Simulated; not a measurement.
Consider the redistribution: `OC[SiH](F)S` + `CC(O)[SeH]` → `OC[SiH2]S` + `CC(O)(F)[SeH]`.

Calculated with an electronic-structure code (gas phase, PBE0-D4/def2-TZVP geometries, no zero-point term in ΔE). CCSD(T)/CBS adds triple-zeta CCSD(T) − MP2 to the extrapolated MP2 energy (def2 sets, frozen cores). For Se outer-core shells are correlated without core-valence functions, which leaves a few kJ/mol of doubt a bond. Scalar relativity is left out up to krypton. One conformer a species, not always the lowest.

`OC[SiH](F)S`:

Z-matrix (Å, degrees):
```
C
Si 1 1.880
O 1 1.425 2 110.3
H 1 1.098 2 111.3 3 124.5
H 1 1.093 2 109.9 3 -117.4
S 2 2.114 1 109.2 3 55.3
F 2 1.607 1 105.1 3 -64.1
H 2 1.481 1 115.4 3 177.9
H 3 0.961 1 108.3 2 66.8
H 6 1.348 2 91.2 1 -31.5
```

`CC(O)[SeH]`:

Z-matrix (Å, degrees):
```
C
C 1 1.511
H 1 1.090 2 111.1
H 1 1.097 2 110.0 3 119.7
H 1 1.092 2 110.5 3 -120.9
O 2 1.406 1 112.3 3 -179.7
Se 2 1.956 1 112.6 3 57.8
H 2 1.098 1 110.2 3 -55.7
H 6 0.963 2 107.9 1 46.9
H 7 1.469 2 94.2 1 53.8
```

`OC[SiH2]S`:

Z-matrix (Å, degrees):
```
C
Si 1 1.886
O 1 1.420 2 107.3
H 1 1.100 2 109.2 3 121.3
H 1 1.098 2 109.0 3 -121.3
S 2 2.134 1 109.7 3 58.2
H 2 1.486 1 109.2 3 -64.7
H 2 1.486 1 110.1 3 175.0
H 3 0.960 1 109.0 2 -177.0
H 6 1.346 2 92.2 1 -48.3
```

`CC(O)(F)[SeH]`:

Cartesian coordinates in Å:
```
C -0.339 1.125 -0.158
C -0.133 -0.332 0.138
O -0.545 -0.601 1.411
F -0.866 -1.079 -0.758
Se 1.770 -0.915 -0.046
H 0.251 1.730 0.528
H -0.036 1.345 -1.180
H -1.398 1.360 -0.032
H -0.389 -1.535 1.595
H 1.686 -1.097 -1.499
```

| species | CCSD/CBS(def2) energy (Eh) |
| --- | --- |
| `OC[SiH](F)S` | -902.93338 |
| `CC(O)[SeH]` | -2555.54747 |
| `OC[SiH2]S` | -803.67417 |
| `CC(O)(F)[SeH]` | -2654.73955 |

**Question.** Work out ΔE.

**Answer.** ΔE = (-803.67417) + (-2654.73955) − (-902.93338) − (-2555.54747) = 0.06713 Eh = +1.83 eV. CCSD(T)/CBS gives +1.81 eV.

Largest T1 diagnostic among the species: 0.012.

From PBE to PBE0 (25 % exact exchange), in def2-TZVPP and without D4, ΔE moves by +0.05 eV.

Wall-clock times of runs on species here (10 atoms): PBE0-D4/def2-TZVPP single point (4 runs), 2.2 to 2.9 s each; PBE0-D4/def2-TZVP relaxation (4 runs), 23 to 36 s each; PBE0-D4/def2-TZVP vibrational analysis, 94 s; CCSD(T)/def2-TZVPP single point (4 runs), 62 s to 3.7 min each. They ran on 4 threads of Arm Neoverse V2 (where recorded). Some hosts were shared with other jobs. The program was a development build.
